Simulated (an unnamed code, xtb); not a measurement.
# C3H5BN2O: which of two isomers lies lower

Structure X: `Bc1nccn1O`, a singlet. Structure Y: `Bc1cncn1O`, a singlet. Both are isolated molecules in the gas phase, relaxed with PBE0-D3(BJ)/def2-SVP; the shapes shown needn't be the lowest conformers.

X (Å):

```tsv
atom	x (Å)	y (Å)	z (Å)
C	-1.8616	0.3099	1.2315
C	-0.9238	-0.7100	-0.4234
C	-0.0618	0.3444	-0.0889
B	-2.7767	0.7631	2.3414
N	-1.9940	-0.7196	0.3720
N	-0.6703	0.9518	0.9342
O	-0.1678	2.0320	1.5628
H	-3.8047	0.1889	2.5790
H	-2.4683	1.7323	3.0123
H	-0.7765	-1.4430	-1.2170
H	0.8906	0.6878	-0.4848
H	-0.8304	2.2319	2.2470
```

Y (Å):

```xyz
12

C    -1.7557    0.3152    1.1450
C    -1.7337   -0.6471    0.1241
C     0.1649    0.2973    0.0093
B    -2.8177    0.7111    2.1409
N    -0.5697   -0.6544   -0.5513
N    -0.5006    0.8964    1.0051
O     0.0409    1.8378    1.8092
H    -3.8632    0.1098    2.1510
H    -2.6430    1.6265    2.9131
H    -2.5494   -1.3260   -0.1280
H     1.1811    0.5842   -0.2614
H    -0.5525    2.6014    1.7554
```

Runs give these differences E(Y) − E(X): GFN2-xTB −0.097 eV; HF/STO-3G −0.101 eV (at GFN2-xTB geometries); r2SCAN-D4/def2-SVP −0.153 eV (at GFN2-xTB geometries).

Question: Estimate E(Y) − E(X) at the level CCSD(T)/def2-SVP + ΔMP2/def2-TZVPP.

Answer: Calculated at CCSD(T)/def2-SVP + ΔMP2/def2-TZVPP: E(Y) − E(X) = −0.154 eV, so structure Y lies lower.

The same difference at several levels:

| level | geometry | E(Y) − E(X) (eV) | departure from the last row (eV) | job, with rough time for the two |
| --- | --- | --- | --- | --- |
| GFN2-xTB | GFN2-xTB | −0.097 | +0.057 | optimisation |
| HF/STO-3G | GFN2-xTB | −0.101 | +0.054 | single point, 1.1 s |
| r2SCAN-D4/def2-SVP | GFN2-xTB | −0.153 | +0.002 | single point, 8.4 s |
| PBE0-D3(BJ)/def2-SVP | PBE0-D3(BJ)/def2-SVP | −0.138 | +0.016 | optimisation, 8.2 min |
| HF/def2-SVP | PBE0-D3(BJ)/def2-SVP | −0.375 | −0.221 | part of the CCSD(T) run |
| MP2/def2-SVP | PBE0-D3(BJ)/def2-SVP | −0.153 | +0.001 | part of the CCSD(T) run |
| CCSD(T)/def2-SVP | PBE0-D3(BJ)/def2-SVP | −0.213 | −0.059 | single point |
| CCSD(T)/def2-SVP + ΔMP2/def2-TZVPP | PBE0-D3(BJ)/def2-SVP | −0.154 |  | single point, 1.9 min |

As drawn, both hold the same kinds of bond in the same numbers.

None of the levels shown reverses the order. The largest departure from CCSD(T)/def2-SVP + ΔMP2/def2-TZVPP is that of HF/def2-SVP, 0.221 eV. The last row adds to CCSD(T) the change of the MP2 difference between the two basis sets, here +0.059 eV.

With thermal terms from frequencies at re-optimised GFN2-xTB minima (ideal gas, soft modes damped towards free rotors, one conformer each, 298.15 K, 1 atm): the zero-point term adds +0.004 eV; ΔH is −0.150 and ΔG −0.153 eV.

The correlated steps freeze 7 core orbitals. Run with the unnamed code, xtb 6.7.1; the last row on 2 threads of Intel(R) Xeon(R) Processor @ 2.50GHz (Skylake/Cascade Lake) on a shared host.
